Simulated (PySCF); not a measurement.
**How methods differ on the ionisation energy of Rn**

Rn [Rn] (1S) → Rn⁺ [Xe] 4f14 5d10 6s2 6p5 (2P), as a difference of total energies. All numbers are calculated (PySCF 2.14, a scalar-relativistic core potential, in aug-cc-pVTZ-PP with ECP60MDF (6s5p4d2f, 55 functions)). Correlated levels: valence: 5s2 5p6 5d10 frozen. The calculations carry no spin-orbit coupling.

Question: Order these methods by the ionisation energy they give, lowest first.
A. UHF
B. MP2 (valence)
C. SCS-MP2 (valence)
D. CCSD(T) (valence)

Answer: A (10.769 eV), C (11.486 eV), D (11.519 eV), B (11.545 eV).

The reference lies between the lowest fine-structure levels, while these numbers refer to the centres of the terms.

Errors of the correlated levels include the incompleteness of this basis and the frozen core.

For comparison: 10.748 eV (measured; NIST Atomic Spectra Database, ionization energies).
